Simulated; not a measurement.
Coulomb parameter of the 6d shell of neutral bohrium in the model configuration [Rn] 5f14 6d3 7s2 7p2, as a second difference U = [E(n + 0.5) + E(n - 0.5) - 2 E(n)] / (0.5)^2 with all orbitals relaxed. "Bare": the charge of the atom changes with n. "Screened": the 7p shell takes up the change at fixed total charge, which measures U(6d,6d) + U(7p,7p) - 2 U(6d,7p). Method: Dirac Kohn-Sham, PBEsol, spin-unpolarised, spherical densities, finite nucleus; open shells are shared between the two j in proportion to 2j + 1; Fermi nuclear charge, rms radius 5.97 fm (estimated from 0.836 A^(1/3) + 0.57 fm); computed with a radial shooting solver on a logarithmic mesh with Libxc functionals.

case                       configuration  E - E(n) (eV)
start              [Rn] 5f14 6d3 7s2 7p2          0.000
bare +0.5        [Rn] 5f14 6d3.5 7s2 7p2         -3.748
bare -0.5        [Rn] 5f14 6d2.5 7s2 7p2          5.745
screened +0.5  [Rn] 5f14 6d3.5 7s2 7p1.5         -2.837
screened -0.5  [Rn] 5f14 6d2.5 7s2 7p2.5          3.210

U(bare) = 7.988 eV, U(screened by 7p) = 1.495 eV. The step up makes a negative ion, whose loosely bound charge lowers the bare value.

Cost: 5 timed runs behind this took 0.24 to 0.25 s of wall time each (median 0.25 s), on one thread (processor not recorded).
